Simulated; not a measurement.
Input (B3LYP/def2-TZVPD):

Input:
```yaml
crystal:
  periodic: [false, false, false]
  atoms:
    - {symbol: Hf, position_ang: [-0.02992658, -0.00478108, 0.01292903]}
    - {symbol: H, position_ang: [1.38271578, -0.31531675, 1.06872269]}
    - {symbol: H, position_ang: [0.35885004, 1.64030924, -0.57802080]}
    - {symbol: H, position_ang: [0.41314789, -0.98075490, -1.42159222]}
basis:
  gaussian:
    orbitals: def2-TZVPD
hamiltonian:
  xc: {name: B3LYP}
total_charge: 1
output: {forces: true}
```

Output:

```
Functional definition: B3LYP
integrals: 0.01 GiB planned
569 factors; their error is unknown
mean field: 0.15 GiB planned
mean field evaluation 1: about -1343.6443 eV, gradient 2.6e1 eV
mean field evaluation 2: about -1343.0309 eV, gradient 3.1e1 eV
mean field evaluation 4: about -1345.8359 eV, gradient 1.0e0 eV
mean field evaluation 8: about -1345.8349 eV, gradient 7.9e-2 eV
mean field evaluation 16: about -1345.8350 eV, gradient 1.1e-5 eV
mean field -1345.83495720 eV, -49.4585224374 hartree, gradient 1.1e-5 eV, S^2 0.000000; 0 other end points of the search recorded, 0 dependent functions left out
the calculation of the forces begins
reference -1345.83518806 eV, -49.4585309212 hartree; 7, 7 occupied and 63, 63 virtual orbitals, 569 factors
Total energy: -1345.83518806 eV, -49.4585309212 hartree
Atom 0 at    -0.029927    -0.004781     0.012929 Å, force     0.006325     0.001037    -0.002701 eV/Å
Atom 1 at     1.382716    -0.315317     1.068723 Å, force    -0.001525    -0.000734     0.002124 eV/Å
Atom 2 at     0.358850     1.640309    -0.578021 Å, force    -0.002435     0.001005     0.000660 eV/Å
Atom 3 at     0.413148    -0.980755    -1.421592 Å, force    -0.002365    -0.001308    -0.000083 eV/Å
Dipole moment:    -0.700672    -0.111940     0.302708 e Å
```

The spin state was set by rule; other spins were not relaxed.
